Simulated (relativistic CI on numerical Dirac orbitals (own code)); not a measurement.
## One change at a time: Rn XXVIII

Base calculation: Dirac-Coulomb-Breit CI, orbitals from a KLI potential per configuration, QED by a radiative potential, unscaled Slater integrals.

Configurations in the expansion (outside the closed core [Ar] 3d10): 4s²4p⁶4d¹⁰4f¹³, 4s²4p⁶4d¹⁰4f¹²5s, 4s²4p⁶4d¹⁰4f¹¹5s², 4s²4p⁶4d⁹4f¹⁴, 4s²4p⁶4d¹⁰4f¹²5p, 4s²4p⁶4d¹⁰4f¹¹5s5p, 4s²4p⁶4d¹⁰4f¹¹5p², 4s²4p⁶4d¹⁰4f¹¹5s5d, 4s²4p⁶4d¹⁰4f¹²5d, 4s²4p⁵4d¹⁰4f¹⁴, 4s²4p⁶4d⁹4f¹²5s², 4s²4p⁶4d¹⁰4f¹²6s, 4s²4p⁶4d⁹4f¹³5p, 4s4p⁶4d¹⁰4f¹⁴, 4s²4p⁶4d¹⁰4f¹²5g, 4s²4p⁶4d⁸4f¹⁴5s. Levels of other configurations are missing.

Variants: (1) one mean potential for all configurations. Shifts of the energy above 4s²4p⁶4d¹⁰4f¹³ ²F°7/2, in cm⁻¹, for the lowest level and the first level of each name with at least 55 % of one term (blank where a level changes its place among those of its configuration and J or its character, or is not in the variant):

```csv
Level,Base,Δ(1)
4s²4p⁶4d¹⁰4f¹³ ²F°7/2,0,0
4s²4p⁶4d¹⁰4f¹³ ²F°5/2,58482,-861
4s²4p⁶4d¹⁰4f¹²5s ⁴H13/2,779016,-18393
4s²4p⁶4d¹⁰4f¹²5s ⁴F9/2,792945,-18389
4s²4p⁶4d¹⁰4f¹²5s ⁴H9/2,838665,-18394
4s²4p⁶4d¹⁰4f¹²5s ⁴H11/2,840265,-18394
4s²4p⁶4d¹⁰4f¹²5s ⁴F7/2,849041,-18394
4s²4p⁶4d¹⁰4f¹²5s ⁴F5/2,857589,-18392
4s²4p⁶4d¹⁰4f¹²5s ²F7/2,859058,-18391
4s²4p⁶4d¹⁰4f¹²5s ⁴P1/2,888378,-18381
4s²4p⁶4d¹⁰4f¹²5s ²I13/2,904368,-18383
4s²4p⁶4d¹⁰4f¹²5s ²I11/2,904692,-18382
4s²4p⁶4d¹⁰4f¹²5s ⁴P3/2,912157,-18389
4s²4p⁶4d¹⁰4f¹²5s ²P1/2,922300,-18382
4s²4p⁶4d¹⁰4f¹²5s ²S1/2,1030443,-18376
4s²4p⁶4d¹⁰4f¹²5p ⁴G°11/2,1244977,-18116
4s²4p⁶4d¹⁰4f¹²5p ²K°13/2,1367630,-18102
4s²4p⁶4d¹⁰4f¹²5p ²H°11/2,1372066,-18074
4s²4p⁶4d¹⁰4f¹²5p ⁴P°1/2,1376127,-18140
4s²4p⁶4d¹⁰4f¹²5p ²P°1/2,1504111,-18112
4s²4p⁶4d¹⁰4f¹²5p ⁴I°15/2,1631893,-18054
4s²4p⁶4d¹⁰4f¹¹5s² ⁴I°15/2,1637756,-5786
```

At this charge transitions that keep the count of f electrons are usually good to a few per cent. Terms inside the open d or f shell come out 10 to 20 % too wide with unscaled integrals. Levels that differ in their count of f electrons can be misplaced by several ten thousand cm⁻¹, since the correlation energy of f electrons is missing or only estimated; rates across such gaps can be off by orders of magnitude.

Ionisation energy from one configuration of each of the two ions, the ground ones as tabulated or assumed: base 950.793 eV. The NIST ASD value (theoretical) is 920 ± 50 eV.

LS names give the leading component of a level, which can be under half, so a name can repeat, a term be missing and a line seem to break the LS rules.

Timing: of two timed runs behind this, the shorter took 1.6 s of wall time and the longer 2.3 s, on one thread (processor not recorded).
